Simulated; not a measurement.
The input:
Input:
```yaml
crystal:
  periodic: [false, false, false]
  atoms:
    - {symbol: N, position_ang: [0.02634660, -0.00099173, 0.29394606]}
    - {symbol: O, position_ang: [0.01046225, 1.10203615, -0.12685565]}
    - {symbol: O, position_ang: [-0.03351552, -1.10116839, -0.13034716]}
basis:
  gaussian:
    orbitals: cc-pVDZ
magnetization: {spin_polarized: true, initial_magnetization: 1}
correlation: {method: ccsd_t}
```

Task: What does this run give for the T1 diagnostic, MP2 correlation energy, coupled-cluster correlation energy (without the perturbative part), total energy, number of basis functions, SCF-reference <S^2>?

Result: 
| Item | Result |
|---|---|
| T1 diagnostic | 0.023 |
| MP2 correlation energy | -0.5352 Eh |
| coupled-cluster correlation energy (without the perturbative part) | -0.5282 Eh |
| total energy | -204.601808 Ha |
| number of basis functions | 42 |
| SCF-reference <S^2> | 0.767 |
